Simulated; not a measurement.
The numbers below are computed, except where a source is named.
Problem. The mean radii <r> (bohr) of the occupied orbitals of an atom or ion are listed with their occupations. Level of theory: Dirac Kohn-Sham, PBE, spin-unpolarised, spherical densities, point nucleus (a radial shooting solver on a logarithmic mesh with Libxc functionals).

orbital  occ.      <r>
1s1/2       2  0.01503
2s1/2       2  0.06248
2p1/2       2  0.05102
2p3/2       4  0.06044
3s1/2       2   0.1620
3p1/2       2   0.1528
3p3/2       4   0.1696
3d3/2       4   0.1469
3d5/2       6   0.1519
4s1/2       2   0.3448
4p1/2       2   0.3427
4p3/2       4   0.3725
4d3/2       4   0.3660
4d5/2       6   0.3745
4f5/2       3   0.3526
4f7/2       4   0.3564

Name the element and its charge. Open shells, if any, are shared by 2j + 1.

Solution. Z = 86, radon, charge +33: Rn33+ in [Kr] 4d10 4f7. The 1s radius gives Z: for a bare nucleus <r> = (2 gamma + 1)/(2Z) with gamma = sqrt(1 - (Z/c)^2), 0.01487 bohr for Z = 86, and screening makes it slightly larger (0.01503 here). The occupations add up to 53, and the charge is Z minus that.

Cost: the run behind this needed 0.1 s (wall time) on one thread (processor not recorded).
